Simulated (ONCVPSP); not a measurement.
## I (Z = 53): ONCV pseudisation with PBE, scalar-relativistic reference atom.

```
Element                 : iodine
Generator               : ONCVPSP 4.0.1
Type                    : optimised norm-conserving Vanderbilt (ONCV)
Functional              : PBE
Relativity              : scalar-relativistic
Frozen core             : [Kr]
Valence charge          : 17
Reference configuration : 4d10 5s1.75 5p5.25
Partial waves           : 5s: rc 1.30 bohr, ncon 4, nbas 9, qcut 3.9 1/bohr, 1 projector; 5p: rc 1.90 bohr, ncon 3, nbas 7, qcut 3.7 1/bohr, 2 projectors, debl 3.6 Ha; 4d: rc 1.25 bohr, ncon 5, nbas 9, qcut 11.1 1/bohr, 3 projectors, debl 2.2 Ha
Local potential         : polynomial inside 1.10 bohr (lpopt 4, dvloc0 0 Ha)
Core correction         : polynomial model core, fcfact 0.35
```

All-electron outer shells of the reference configuration (PBE, scalar-relativistic, ld1.x):

```json
{"shell": "4s", "level (eV)": "-180.94", "outermost node (bohr)": "0.37", "outermost maximum (bohr)": "0.68"}
{"shell": "4p", "level (eV)": "-127.92", "outermost node (bohr)": "0.37", "outermost maximum (bohr)": "0.72"}
{"shell": "4d", "level (eV)": "-50.61", "outermost node (bohr)": "0.35", "outermost maximum (bohr)": "0.78"}
{"shell": "5s", "level (eV)": "-17.59", "outermost node (bohr)": "0.88", "outermost maximum (bohr)": "1.70"}
{"shell": "5p", "level (eV)": "-7.22", "outermost node (bohr)": "0.96", "outermost maximum (bohr)": "2.02"}
```

(1) Is a potential produced?

Answers

(1) No. ONCVPSP 4.0.1 stopped with "optimize: ERROR ps0norm > uunorm, code will stop": the continuity conditions at rc already need more norm inside rc than the all-electron wave has, so norm conservation cannot be met. It happened in the s channel.

The ONCVPSP run behind this lasted 0.59 s of wall time on one thread (processor not recorded).
